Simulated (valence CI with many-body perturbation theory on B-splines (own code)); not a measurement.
Results of a calculation; reference values are marked as such.
**Rf²²⁺: magnetic and hyperfine properties of the levels**

Level of theory: configuration interaction combined with many-body perturbation theory (CI+MBPT): four valence electrons over a frozen Dirac-Fock core [Xe] 4f14 5d10, a basis of 7 s, 7 p, 7 d, 7 f, 4 g, 2 h functions for each j, with the one-electron correlation potential Σ1, the two-electron term Σ2, the three-electron term Σ3, Breit, model QED; selected CI, second order for the rest, scaled by the run's own slope (own B-spline code, finite nucleus).

No measured levels were compared; by estimate terms of the open shell hold to a few per cent of their energy, and close levels can change places; configurations with another count of f electrons can be misplaced by thousands of cm⁻¹. The start configuration was taken from a lighter ion of the sequence.

A/g_I is the dipole constant over the nuclear g factor μ/I (μ in nuclear magnetons, uniformly magnetised nucleus), B/Q the quadrupole constant per barn. Both hold the static response of the core; the bare values leave it out. Large factors of s and p1/2 electrons are usually good to 5 to 10 %; those of open d and f shells near neutrality can be off by tens of per cent, and small factors of p3/2, d and f electrons come from cancelling terms and can be off by a factor of two or in sign, in half-filled shells by more. B is blank for J = 1/2, where it vanishes, and for nearly pure S terms. Energies count from the lowest level. Levels with J = 0 are left out.

Levels are named by their leading jj configuration (3d3/2^4 stands for four electrons in 3d with j = 3/2), which in mixed levels can hold well under half, so a name can repeat and another be missing. Letters in brackets count levels of one name in rising energy.

```csv
Level,E (cm⁻¹),g,A/g_I (MHz),A/g_I bare,B/Q (MHz/b),B/Q bare
(5f5/2^2 6s^2) J=4,0.0,0.837,2700,2940,4460,3460
(5f5/2^2 6s^2) J=2,12057,0.761,2790,2630,-2410,-1810
(5f5/2 5f7/2 6s^2) J=5,35250,1.031,2150,2570,5470,3980
(5f5/2 5f7/2 6s^2) J=4,42418,1.071,2140,2680,758,440
(5f5/2 5f7/2 6s^2) J=3,42563,1.081,2000,2440,-1530,-1250
(5f5/2 5f7/2 6s^2) J=6,56767,1.100,1980,2640,8650,6210
(5f5/2 5f7/2 6s^2) J=2,60689,1.164,1770,2310,-2430,-1930
(5f5/2 5f7/2 6s^2) J=1,69399,1.499,854,1510,1820,1330
(5f7/2^2 6s^2) J=4,81043,1.136,1870,2320,-538,-374
(5f7/2^2 6s^2) J=6,83634,1.063,2040,2270,9570,7050
(5f5/2^3 6s) J=4,87599,0.655,-91400,-86800,886,730
(5f5/2^3 6s) J=5,97663,0.937,73400,69600,717,567
(5f7/2^2 6s^2) J=2,100800,1.235,1510,2430,-3960,-2820
(5f5/2^3 6s) J=1,111220,0.311,-232000,-221000,-182,-151
(5f5/2^3 6s) J=2 [a],115510,1.159,192000,183000,782,547
(5f5/2^2 5f7/2 6s) J=6 [a],122430,1.070,59100,56500,1790,1200
(5f5/2^3 6s) J=2 [b],123600,0.522,-133000,-127000,-769,-576
(5f5/2^2 5f7/2 6s) J=5 [a],127450,0.963,-20500,-18800,665,401
(5f5/2^3 6s) J=3,129170,1.062,124000,118000,1210,899
(5f5/2^2 5f7/2 6s) J=4 [a],136160,0.983,-40700,-37800,-2130,-1660
(5f5/2^2 5f7/2 6s) J=2 [a],137600,1.425,122000,117000,-1930,-1560
(5f5/2^2 5f7/2 6s) J=3 [a],138710,1.089,43300,41600,-3470,-2640
(5f5/2^2 5f7/2 6s) J=7 [a],138870,1.131,56800,54700,3790,2550
(5f5/2^2 5f7/2 6s) J=5 [b],141120,1.061,63700,60900,-1130,-853
(5f5/2^2 5f7/2 6s) J=4 [b],147810,1.178,78100,74800,-401,-451
(5f5/2^2 5f7/2 6s) J=6 [b],148490,0.941,-45800,-42800,4770,3430
(5f5/2^2 5f7/2 6s) J=1 [a],148560,1.036,-153000,-143000,-1580,-1160
(5f5/2^2 5f7/2 6s) J=2 [b],150080,1.130,27000,26400,-555,-403
(5f5/2^2 5f7/2 6s) J=8,151020,1.161,61000,58700,6160,4190
(5f5/2^2 5f7/2 6s) J=4 [c],151420,1.080,72900,69500,-64.8,-40.6
(5f5/2^2 5f7/2 6s) J=3 [b],152490,0.996,15300,14900,-496,-378
(5f5/2^2 5f7/2 6s) J=3 [c],157070,1.099,13800,13900,771,506
(5f5/2^2 5f7/2 6s) J=5 [c],160310,1.186,44400,43100,3310,2170
(5f5/2^2 5f7/2 6s) J=2 [c],160500,1.143,60900,58500,-406,-309
(5f5/2^2 5f7/2 6s) J=7 [b],160530,0.968,-45000,-41900,8290,5920
(5f5/2^2 5f7/2 6s) J=6 [c],161110,1.164,73200,70100,2240,1390
(5f5/2^2 5f7/2 6s) J=1 [b],161820,1.317,-5850,-3930,-958,-740
```

Run time: the calculation behind this took 6.7 min of wall time on one thread of Intel Xeon at 2.3 GHz. The host was shared with other jobs.
